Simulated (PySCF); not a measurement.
Ranking problems on computed properties.

All species are isolated and taken at one optimised geometry, non-relativistic unless stated. Electronic properties by PySCF.

Dipoles, sizes and rotational constants follow the conformer. The torsions of the flexible species, by atom-mapped SMILES:
- `[CH3:1][CH2:2][N:3]([CH3:4])[C:5]#[P:6]`: C1–C2–N3–C4 161°
- `[CH:1]#[C:2][C@@H:3]([CH3:4])[CH2:5][SiH:6]([F:7])[F:8]`: C2–C3–C5–Si6 174°, C3–C5–Si6–F7 -44°
- `[NH2:1][Si:2]([OH:3])([O:4][SiH3:5])[O:6][SiH3:7]`: N1–Si2–O4–Si5 -165°, N1–Si2–O6–Si7 139°, H–N1–Si2–O3 -169°, H–N1–Si2–O3 57°, H–O3–Si2–N1 59°
- `[CH3:1][O:2][C:3](=[O:4])[c:5]1[n:6][c:7]([F:8])[n:9][o:10]1`: C1–O2–C3–O4 0°, O2–C3–C5–N6 0°
- `[CH:1]#[C:2][CH2:3][P:4]([CH3:5])[NH2:6]`: C2–C3–P4–C5 -172°, H–N6–P4–C3 65°, H–N6–P4–C3 -177°
- `[CH:1]#[C:2][CH2:3][C:4]([Cl:5])([Cl:6])[Cl:7]`: C2–C3–C4–Cl5 180°
- `[CH2:1]=[CH:2][C@@H:3]([SiH3:4])/[C:5]([F:6])=[CH:7]\[F:8]`: C1–C2–C3–Si4 100°, C2–C3–C5–F6 -53°

The conformers of `N[Si@H](O[SiH3])O[SiH2]O`, `O[SiH2]N([SiH2]O)[SiH2]O` and `FC(F)[C@H]1C=CC[SiH2]1` aren't listed.

Question: Rank by electronic spatial extent ⟨r²⟩ about the centre of nuclear charge, highest first (CAM-B3LYP/def2-SVPD at GFN2-xTB geometries).
A. `CC#CC(=O)Cl`
B. `C(C)N(C)C#P`
C. `C#CCC(Cl)(Cl)Cl`
D. `C#CCP(C)N`
E. `[SiH3]O[Si](N)(O)O[SiH3]`
F. `COC(=O)c1nc(F)no1`
G. `O=C1C=C(Cl)C1`
H. `C#C[C@@H](C)C[SiH](F)F`

Answer: F (1587 bohr²), E (1500 bohr²), H (1489 bohr²), C (1218 bohr²), A (911 bohr²), B (856 bohr²), D (829 bohr²), G (755 bohr²).

Q: By how much do the two ends of that ranking differ?

A: By 832 bohr², between `COC(=O)c1nc(F)no1` and `O=C1C=C(Cl)C1`.

Question: Rank by HOMO energy, lowest first (CAM-B3LYP/def2-SVPD at GFN2-xTB geometries).
A. `COC(=O)c1nc(F)no1`
B. `C#C[C@@H](C)C[SiH](F)F`
C. `P#CN(CC)C`
D. `C#CCP(N)C`
E. `C#CCC(Cl)(Cl)Cl`
F. `O=C1C=C(Cl)C1`

Answer: A (-10.47 eV), E (-9.68 eV), B (-9.38 eV), F (-9.04 eV), D (-7.44 eV), C (-6.91 eV).

Question: Rank by lowest singlet excitation, lowest first (TDDFT CAM-B3LYP/def2-SVPD at GFN2-xTB geometries).
A. `N[Si@H](O[SiH3])O[SiH2]O`
B. `C#C[C@@H](C)C[SiH](F)F`
C. `O[SiH2]N([SiH2]O)[SiH2]O`
D. `CCN(C)C#P`
E. `O=C1C=C(Cl)C1`
F. `C#CCP(C)N`
G. `CC#CC(=O)Cl`
H. `C(=O)(OC)c1nc(no1)F`

Answer: D (3.11 eV), E (4.08 eV), G (4.46 eV), H (4.98 eV), F (5.53 eV), C (6.19 eV), B (6.68 eV), A (6.97 eV).

Q: By how much do the two ends of that ranking differ?

A: By 3.86 eV, between `N[Si@H](O[SiH3])O[SiH2]O` and `CCN(C)C#P`.

Question: Rank by dipole moment, highest first (CAM-B3LYP/def2-SVPD at GFN2-xTB geometries).
A. `C#CCC(Cl)(Cl)Cl`
B. `CC#CC(=O)Cl`
C. `C#C[C@@H](C)C[SiH](F)F`
D. `C#CCP(C)N`
E. `O=C1C=C(Cl)C1`

Answer: B (4.61 D), E (2.74 D), C (2.39 D), A (1.61 D), D (0.80 D).

Q: By how much do the two ends of that ranking differ?

A: By 3.81 D, between `CC#CC(=O)Cl` and `C#CCP(C)N`.

Question: Rank by smallest rotational constant, lowest first (GFN2-xTB).
A. `C=C[C@@H]([SiH3])/C(F)=C\F`
B. `N[Si](O)(O[SiH3])O[SiH3]`
C. `CC#CC(Cl)(Cl)Cl`
D. `C#C[C@@H](C)C[SiH](F)F`

Answer: D (0.752 GHz), B (0.837 GHz), C (0.931 GHz), A (1.032 GHz).

Q: Give the two extremes of that set in cm⁻¹.

A: `C#C[C@@H](C)C[SiH](F)F`: 0.0251 cm⁻¹; `C=C[C@@H]([SiH3])/C(F)=C\F`: 0.0344 cm⁻¹.

Question: Rank by lowest triplet excitation (Tamm–Dancoff), lowest first (TDA CAM-B3LYP/def2-SVPD at GFN2-xTB geometries).
A. `CCN(C)C#P`
B. `O=C1C=C(Cl)C1`
C. `FC(F)[C@H]1C=CC[SiH2]1`
D. `N[Si@H](O[SiH3])O[SiH2]O`

Answer: A (2.75 eV), B (3.65 eV), C (4.47 eV), D (6.60 eV).

Q: By how much do the two ends of that ranking differ?

A: By 3.85 eV, between `N[Si@H](O[SiH3])O[SiH2]O` and `CCN(C)C#P`.

Wall times: TDDFT B3LYP/def2-SVPD (2 runs, 10 to 16 atoms), 53 to 64 s each; TDDFT CAM-B3LYP/def2-SVPD (11 runs, 9 to 16 atoms), 19 s to 2 min each. They ran on one thread of various AMD EPYC and Arm Neoverse processors (where recorded). The times give a sense of scale, and aren't a controlled comparison. Some hosts were shared, so the times are rough.
